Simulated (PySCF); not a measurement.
**Electric field gradients and quadrupole coupling constants**

Species: C₆H₄FNO₂.
Cartesian coordinates in Å at the PBE0-D3(BJ)/def2-TZVP level; atoms count from 1:
```
atom  x, y, z in Å
O1     2.690    1.466    0.166
N2     2.295    0.321    0.182
O3     2.999   -0.659    0.284
C4     0.846    0.104    0.067
C5     0.359   -1.190    0.083
C6    -1.009   -1.377   -0.027
C7    -1.864   -0.292   -0.148
C8    -1.329    0.983   -0.158
F9    -2.150    2.028   -0.274
C10    0.027    1.212   -0.052
H11    1.047   -2.018    0.179
H12   -1.416   -2.381   -0.018
H13   -2.936   -0.420   -0.235
H14    0.437    2.212   -0.061
```

Field gradients from the PBE0/pcSseg-2 density (PySCF, non-relativistic), principal values in atomic units, ordered |Vxx| ≤ |Vyy| ≤ |Vzz|:

```tsv
atom	Vxx	Vyy	Vzz
O1	0.5360	1.7922	-2.3282
N2	0.0168	0.2435	-0.2604
O3	0.5377	1.7942	-2.3319
```

Task: Find the asymmetry η = (Vxx − Vyy)/Vzz and the couplings χ = eQV/h (234.96 MHz × Q in barn × V in au), with Q(17O) = −0.0256 b, Q(14N) = 0.02044 b.

Result: 
| atom | environment | nucleus | η | χzz (MHz) | χxx (MHz) | χyy (MHz) |
| --- | --- | --- | --- | --- | --- | --- |
| O1 | nitro oxygen | 17O | 0.54 | 14.00 | -3.22 | -10.78 |
| N2 | nitro nitrogen | 14N | 0.87 | -1.250 | 0.081 | 1.170 |
| O3 | nitro oxygen | 17O | 0.54 | 14.03 | -3.23 | -10.79 |

The tensor is traceless: Vxx + Vyy + Vzz = 0.

Task: What is Vzz at N2 in SI units (1 au = 9.71736 × 10²¹ V/m²)?

Result: -0.2604 au = -2.530 × 10²¹ V/m².

Task: And the gradient at the other heavy atoms, for which no coupling is worked out here?

Result: 
```tsv
atom	environment	Vzz (au)	η
C4	aromatic carbon bearing nitrogen	-0.342	0.38
C5	aromatic CH carbon	0.348	0.19
C6	aromatic CH carbon	0.352	0.07
C7	aromatic CH carbon	0.317	0.20
C8	aromatic C–F carbon	-0.472	0.53
F9	aryl fluorine	2.899	0.16
C10	aromatic CH carbon	0.307	0.13
```

Task: What couplings would deuterons (Q(2H) = 0.00286 b) have in place of the hydrogens, at this geometry?

Result: 
```csv
atom,bonded to,bond length (Å),Vzz (au),η,χzz (kHz)
H11,C5,1.081,0.2928,0.05,197
H12,C6,1.083,0.2939,0.06,197
H13,C7,1.083,0.2936,0.06,197
H14,C10,1.081,0.2919,0.04,196
```

Geometry: PBE0-D3(BJ)/def2-TZVP; no solvent, vibrations or thermal averaging.

These values come from a run that also computed NMR shieldings. Hardware: 2 threads, Intel Xeon at 2.70 GHz (x86_64), shared host with 64 logical CPUs at a one-minute load of 68. Cost: 1.8 min wall, 4.0 min CPU, 2.5 GiB resident at most.
